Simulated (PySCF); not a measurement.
PBE against B3LYP for molecules with a metal or metalloid centre: HOMO–LUMO gap of the Kohn–Sham levels.

Values in eV, from PySCF. Where two bases are given, the first is that of PBE. B3LYP is a level with its own limits.

```tsv
system	basis	PBE	B3LYP	PBE − B3LYP
Ga(H)(Cl)(Vi) singlet	def2-TZVP	4.21	5.88	-1.66
Te(OH)(OMe) singlet	def2-TZVP	2.58	4.10	-1.52
Ge(H)(OH)(OMe)2 singlet	def2-TZVP	5.81	7.79	-1.98
Al(Me)(Et)(NMe2) singlet	def2-SVP	4.14	5.73	-1.60
Ge(Br)2(Et)2 singlet	def2-SVP	5.01	6.65	-1.64
C[SiH](C)CC[SiH](F)F singlet	def2-SVP	6.78	8.53	-1.75
Zn(Me)(SH) singlet	def2-TZVP	4.75	6.16	-1.41
Zr(Br)4 singlet	def2-TZVP	3.99	5.48	-1.49
Ge(OMe)3(NH2) singlet	def2-SVP	5.53	7.57	-2.04
CO[Si](OC)(OC)[Al]([OH])[OH] singlet	def2-SVP	4.48	6.17	-1.69
Si(F)(I) singlet	def2-TZVP	2.87	4.28	-1.41
Al(Cl)2(OH) singlet	def2-TZVP	5.67	7.45	-1.78
In2(mu-Cl)2(Me)4 singlet	def2-SVP	4.96	6.41	-1.45
trisilylamine singlet	def2-TZVP	5.09	6.86	-1.77
B(H)(Cl)(Br) singlet	def2-TZVP	4.50	6.28	-1.78
Ge(OH)(OEt)2(NH2) singlet	def2-SVP	5.66	7.62	-1.97
Se(Br)(SeH) singlet	def2-TZVP	2.17	3.69	-1.52
[OH][Al]([OH])[S][SiH3] singlet	def2-TZVP	4.87	6.37	-1.50
Ge(Vi)2(OMe)(NH2) singlet	def2-SVP	4.25	6.24	-1.99
Al(CF3)(Cl)(F) singlet	def2-TZVP	5.67	7.54	-1.87
Bi(H)2(OH) singlet	def2-TZVP	4.30	6.16	-1.85
Pb(OMe)(NH2) singlet	def2-TZVP	3.02	4.50	-1.47
C[Si](C)(C)C[Si](Cl)(Cl)Cl singlet	def2-SVP	6.93	8.79	-1.86
Al(F)2(OH) singlet	def2-TZVP	6.15	8.13	-1.98
```

Task: What do these rows say about the size and sign of the difference from B3LYP?

Result: The mean difference from B3LYP is -1.71 eV (median -1.72) and the mean absolute one 1.71 eV (median 1.72); PBE lies above in 0 and below in 24 of 24 cases. It is closest for Si(F)(I) singlet (-1.41), Zn(Me)(SH) singlet (-1.41), In2(mu-Cl)2(Me)4 singlet (-1.45) and furthest off for Ge(OMe)3(NH2) singlet (-2.04), Ge(Vi)2(OMe)(NH2) singlet (-1.99), Ge(H)(OH)(OMe)2 singlet (-1.98).
